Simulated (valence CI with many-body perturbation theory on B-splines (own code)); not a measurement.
E1 transitions of Cn XXXI

Method: configuration interaction combined with many-body perturbation theory (CI+MBPT): four valence electrons over a frozen Dirac-Fock core [Xe] 4f14 5d10, radial functions for each j: 8 s, 8 p, 9 d, 9 f, 6 g, 3 h, 2 i, with the one-electron correlation potential Σ1 (screened to all orders), the two-electron term Σ2, the three-electron term Σ3, Breit, model QED; selected single and double excitations, second order for the rest, scaled by the run's own slope (own B-spline code, finite nucleus).

The last digits are not significant, and no measured levels were compared; by estimate large intervals hold to a few tenths of a per cent, small ones and those within an open d or f shell to about a per cent. Core correlation moves these levels by up to 14000 cm⁻¹, and in measured spectra 5 to 20 % of such shifts remained as error; rates that hang on mixing are uncertain with them. The start configuration was taken from a lighter ion of the sequence.

Lines 51 to 100 of 186 in falling wavelength, among levels below 21.542 eV, chosen from the strongest by gf and those to the six lowest levels. Wavelengths and rates use the calculated energies. Electric multipoles are in the length gauge, E1 and E2 with the static RPA response of the core. Weak lines are less certain than strong ones. Lines between different terms over intervals too small for the method are left out, as are lines whose strength nearly cancels. Where a level lies close to another of its J and parity, the split of strength between their lines is uncertain. The highest levels of a list are the least certain.

Levels are named by their leading jj configuration (3d3/2^4 stands for four electrons in 3d with j = 3/2), which in mixed levels can hold well under half, so a name can repeat and another be missing. Letters in brackets count levels of one name in rising energy.

| λ vac (nm) | Upper | Lower | A (s⁻¹) | log gf | Branch % |
| --- | --- | --- | --- | --- | --- |
| 293.0 | (5f5/2^2 5f7/2^2) J=2 [b] | (5f5/2^3 6s) J=3 | 3.87e+02 | -5.60 | 4.3 |
| 286.7 | (5f5/2^2 5f7/2^2) J=6 [c] | (5f5/2^2 5f7/2 6s) J=5 [a] | 1.88e+02 | -5.52 | 3.4 |
| 281.5 | (5f5/2^2 5f7/2^2) J=3 [a] | (5f5/2^3 6s) J=2 [b] | 3.85e+02 | -5.50 | 3.5 |
| 281.5 | (5f5/2^3 5f7/2) J=2 [c] | (5f5/2^3 6s) J=2 [a] | 1.13e+03 | -5.17 | 40.9 |
| 278.1 | (5f5/2^2 5f7/2 6s) J=7 [b] | (5f5/2^2 5f7/2^2) J=8 [a] | 1.10e+03 | -4.72 | 1.6 |
| 276.9 | (5f5/2^3 5f7/2) J=3 [c] | (5f5/2^3 6s) J=2 [a] | 4.02e+02 | -5.49 | 27.1 |
| 276.4 | (5f5/2^2 5f7/2 6s) J=5 [a] | (5f5/2^3 5f7/2) J=5 [b] | 1.92e+02 | -5.62 | 1.7 |
| 270.0 | (5f5/2^3 6s) J=2 [b] | (5f5/2^3 5f7/2) J=1 [a] | 9.67e+02 | -5.28 | 10.0 |
| 269.4 | (5f5/2^2 5f7/2 6s) J=3 [c] | (5f5/2^3 5f7/2) J=3 [c] | 1.74e+03 | -4.88 | 0.7 |
| 269.0 | (5f5/2^2 5f7/2 6s) J=6 [b] | (5f5/2^2 5f7/2^2) J=6 [a] | 4.27e+02 | -5.22 | 3.4 |
| 264.8 | (5f5/2^3 6s) J=3 | (5f5/2^3 5f7/2) J=3 [a] | 2.81e+02 | -5.68 | 0.5 |
| 254.6 | (5f5/2^2 5f7/2^2) J=4 [d] | (5f5/2^2 5f7/2 6s) J=5 [a] | 2.54e+02 | -5.65 | 3.3 |
| 246.1 | (5f5/2^2 5f7/2 6s) J=2 [c] | (5f5/2^3 5f7/2) J=3 [c] | 1.91e+03 | -5.06 | 1.0 |
| 244.6 | (5f5/2^2 5f7/2^2) J=2 [c] | (5f5/2^3 6s) J=3 | 1.25e+03 | -5.25 | 3.4 |
| 242.6 | (5f5/2^2 5f7/2 6s) J=2 [c] | (5f5/2^3 5f7/2) J=2 [c] | 2.07e+03 | -5.04 | 1.1 |
| 240.7 | (5f5/2^2 5f7/2 6s) J=7 [b] | (5f5/2^2 5f7/2^2) J=7 [a] | 3.71e+02 | -5.32 | 0.5 |
| 239.8 | (5f5/2^2 5f7/2^2) J=2 [b] | (5f5/2^3 6s) J=2 [b] | 4.50e+02 | -5.71 | 5.0 |
| 236.5 | (5f5/2^2 5f7/2^2) J=4 [e] | (5f5/2^2 5f7/2 6s) J=5 [a] | 3.08e+02 | -5.63 | 0.5 |
| 236.0 | (5f5/2^2 5f7/2 6s) J=3 [a] | (5f5/2^3 5f7/2) J=4 [b] | 1.38e+03 | -5.09 | 1.4 |
| 229.4 | (5f5/2^2 5f7/2 6s) J=5 [b] | (5f5/2^3 5f7/2) J=4 [b] | 7.95e+02 | -5.16 | 2.0 |
| 227.9 | (5f5/2^3 5f7/2) J=4 [b] | (5f5/2^3 6s) J=4 | 2.05e+01 | -6.84 | 3.4 |
| 221.2 | (5f5/2^2 5f7/2^2) J=2 [a] | (5f5/2^3 6s) J=2 [a] | 6.62e+02 | -5.61 | 4.9 |
| 214.0 | (5f5/2^2 5f7/2^2) J=3 [b] | (5f5/2^3 6s) J=3 | 5.67e+02 | -5.56 | 8.6 |
| 214.0 | (5f5/2^2 5f7/2^2) J=3 [a] | (5f5/2^3 6s) J=2 [a] | 4.20e+02 | -5.70 | 3.9 |
| 213.2 | (5f5/2^2 5f7/2 6s) J=7 [b] | (5f5/2^3 5f7/2) J=6 [b] | 8.52e+02 | -5.06 | 1.2 |
| 208.7 | (5f5/2^3 6s) J=3 | (5f5/2^3 5f7/2) J=4 [a] | 7.85e+01 | -6.45 | 0.1 |
| 206.5 | (5f5/2^2 5f7/2 6s) J=4 [a] | (5f5/2^3 5f7/2) J=5 [b] | 5.10e+03 | -4.53 | 13.6 |
| 206.4 | (5f5/2^2 5f7/2^2) J=2 [c] | (5f5/2^3 6s) J=2 [b] | 4.54e+03 | -4.84 | 12.2 |
| 198.4 | (5f5/2^2 5f7/2^2) J=2 [a] | (5f5/2^3 6s) J=1 | 2.23e+03 | -5.18 | 16.6 |
| 196.8 | (5f5/2^2 5f7/2^2) J=1 | (5f5/2^3 6s) J=2 [a] | 5.21e+03 | -5.04 | 42.4 |
| 190.0 | (5f5/2^3 5f7/2) J=6 [b] | (5f5/2^3 6s) J=5 | 8.93e+02 | -5.20 | 42.8 |
| 184.1 | (5f5/2^2 5f7/2^2) J=3 [b] | (5f5/2^3 6s) J=2 [b] | 1.65e+03 | -5.23 | 24.9 |
| 184.0 | (5f5/2^2 5f7/2 6s) J=5 [b] | (5f5/2^3 5f7/2) J=5 [b] | 1.86e+03 | -4.98 | 4.8 |
| 182.4 | (5f5/2^2 5f7/2 6s) J=4 [b] | (5f5/2^3 5f7/2) J=4 [b] | 9.37e+03 | -4.38 | 3.0 |
| 175.6 | (5f5/2^2 5f7/2 6s) J=3 [b] | (5f5/2^3 5f7/2) J=4 [b] | 1.53e+03 | -5.30 | 0.5 |
| 174.9 | (5f5/2^3 5f7/2) J=5 [c] | (5f5/2^3 6s) J=5 | 1.04e+03 | -5.28 | 47.6 |
| 174.6 | (5f5/2^2 5f7/2 6s) J=5 [a] | (5f5/2^3 5f7/2) J=6 [a] | 1.12e+03 | -5.25 | 9.7 |
| 169.7 | (5f5/2^2 5f7/2 6s) J=4 [c] | (5f5/2^3 5f7/2) J=4 [b] | 2.79e+03 | -4.96 | 2.1 |
| 167.6 | (5f5/2^3 5f7/2) J=4 [c] | (5f5/2^3 6s) J=4 | 2.46e+02 | -6.03 | 13.3 |
| 167.6 | (5f5/2^2 5f7/2^2) J=2 [c] | (5f5/2^3 6s) J=2 [a] | 7.44e+03 | -4.81 | 20.1 |
| 165.3 | (5f5/2^2 5f7/2 6s) J=2 [a] | (5f5/2^3 5f7/2) J=2 [b] | 1.71e+03 | -5.45 | 5.2 |
| 163.1 | (5f5/2^3 6s) J=4 | (5f5/2^4) J=4 | 3.36e+03 | -4.92 | 100.0 |
| 162.8 | (5f5/2^2 5f7/2 6s) J=3 [a] | (5f5/2^3 5f7/2) J=2 [b] | 9.73e+02 | -5.57 | 1.0 |
| 157.4 | (5f5/2^2 5f7/2 6s) J=5 [a] | (5f5/2^3 5f7/2) J=4 [a] | 4.13e+02 | -5.77 | 3.6 |
| 155.7 | (5f5/2^2 5f7/2 6s) J=6 [b] | (5f5/2^3 5f7/2) J=5 [b] | 6.11e+02 | -5.54 | 4.8 |
| 155.7 | (5f5/2^2 5f7/2 6s) J=3 [c] | (5f5/2^3 5f7/2) J=4 [b] | 4.39e+04 | -3.95 | 16.9 |
| 154.2 | (5f5/2^2 5f7/2^2) J=2 [c] | (5f5/2^3 6s) J=1 | 1.46e+04 | -4.59 | 39.4 |
| 152.4 | (5f5/2^2 5f7/2 6s) J=4 [b] | (5f5/2^3 5f7/2) J=5 [b] | 1.87e+03 | -5.23 | 0.6 |
| 152.4 | (5f5/2^2 5f7/2 6s) J=4 [a] | (5f5/2^3 5f7/2) J=3 [a] | 1.16e+03 | -5.44 | 3.1 |
| 150.7 | (5f5/2^2 5f7/2 6s) J=2 [a] | (5f5/2^3 5f7/2) J=3 [b] | 1.36e+04 | -4.63 | 41.3 |

Problem. How does gf follow from A for the line at 174.9 nm?

Solution. gf = 1.4992 × (2J+1)_upper × A / σ², with σ = 57171 cm⁻¹ and 2J+1 = 11: gf = 5.26e-06.

Cost: the run behind this needed 6.7 min of wall time on one thread of Intel Xeon at 2.3 GHz. The host was shared, so the time is rough.
